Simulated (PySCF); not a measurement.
From one molecule to another.

First species: C6H9NO2Si.
SMILES: `O([Si@H]1C[C@H](C1)C#N)C(C)=O`

Second species: C7H13N.
SMILES: `C=NCC(C)=C(C)C`

Levels: PBE0/pcSseg-1 for dipole moment, HOMO energy, LUMO energy and HOMO–LUMO gap; GFN2-xTB for rotational constant A and rotational constant C. Geometries: GFN2-xTB. Each species is one conformer at its optimised geometry, gas phase, non-relativistic unless stated; the electronic structure was computed with PySCF and density fitting.

The conformers computed, where there is a choice (atom-mapped SMILES and torsion angles):
- `[CH3:1][C:2](=[O:3])[O:4][Si@H:5]1[CH2:6][C@@H:7]([C:8]#[N:9])[CH2:10]1`: C1–C2–O4–Si5 -179°, C2–O4–Si5–C6 -172°
- `[CH2:1]=[N:2][CH2:3][C:4]([CH3:5])=[C:6]([CH3:7])[CH3:8]`: C1–N2–C3–C4 113°, N2–C3–C4–C5 -102°

(1) Which has the higher LUMO energy?

(2) Which has the higher rotational constant A?

(3) Which of the two has the higher HOMO–LUMO gap, and by how much?

(4) Which has the higher rotational constant C?

(5) Which of the two has the higher dipole moment, and by how much?

(6) Which has the higher HOMO energy?

Results:

(1) The second: -0.14 eV against -0.41 eV, a difference of 0.27 eV.

(2) The second: 3.119 GHz against 2.779 GHz, a difference of 0.340 GHz.

(3) The first: 8.14 eV against 6.26 eV, a difference of 1.88 eV.

(4) The second: 1.079 GHz against 0.529 GHz, a difference of 0.550 GHz.

(5) The first: 3.83 D against 1.17 D, a difference of 2.66 D.

(6) The second: -6.40 eV against -8.55 eV, a difference of 2.15 eV.

On the first: In atomic units the dipole is 1.51 e·bohr (1 au = 2.5417 D).

On the second: The dipole equals about 3.9 × 10⁻³⁰ C·m (1 D = 3.33564 × 10⁻³⁰ C·m).

Time and hardware: of two timed runs behind this (PBE0/pcSseg-1 NMR shielding; inputs of 19 to 21 atoms), the shorter took 32 s of wall time and the longer 88 s, on one thread of Arm Neoverse N1 (where recorded). Some hosts were shared with other jobs.
